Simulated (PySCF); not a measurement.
Start geometry of cis-NiI2(CO)2 (`[O+]#[C-]->[Ni]([I])([I])<-[C-]#[O+]`) [triplet] from GFN2-xTB (Å):
```
atom  x, y, z in Å
Ni1    0.1264    0.1320    0.0362
I2     1.5059    1.2258   -1.7178
I3     0.4677    0.9184    2.3697
C4    -1.5809    0.6760   -0.3286
O5    -2.5634    1.2081   -0.4916
C6     0.7407   -1.5911    0.0475
O7     1.3037   -2.5692    0.0846
```

Question: What comes out of this run: PBE0-D3(BJ)/def2-SVP geometry optimisation, gas phase, def2 core potentials past Kr (PySCF)?

Answer: 
```
atom  x, y, z in Å
Ni1    0.4061    0.4359    0.1364
I2     1.5384    1.1927   -1.9453
I3     0.3798    0.8553    2.5892
C4    -1.4655    0.6564   -0.3096
O5    -2.5355    0.9050   -0.5552
C6     0.6937   -1.4789    0.0511
O7     0.9830   -2.5666    0.0333
```

The energy falls by 0.348 eV over 7 energy and gradient evaluations, the largest force component goes from 0.0259 to 3.6e-04 Eh/bohr, and the atoms move by 0.273 Å rms after alignment. Among the bonds, Ni1–C4 and Ni1–C6 change most and about equally (+0.108 to +0.109 Å). Bonds longer at the end by more than 0.005 Å: 2 of 6; shorter: 0. Among the angles that change most is I2–Ni1–I3, from 116.6° to 141.1°. Rotational constants go from 864.4, 356.2, 352.2 to 969.8, 306.0, 303.7 MHz. The orientation of the end geometry is arbitrary; only internal coordinates are fixed.

The run used 139 basis functions and 108 SCF cycles in all.

Not checked by PBE0-D3(BJ)/def2-SVP frequencies. ⟨S²⟩ = 2.012 (exact for a triplet: 2.00).

Caution for open-shell metal species: one SCF solution and one stationary point were followed, and a lower state or a bent or distorted shape isn't ruled out.

The PBE0-D3(BJ)/def2-SVP geometry optimisation behind this (7 atoms in its input) needed 2.2 min (wall time) on one thread (processor not recorded).
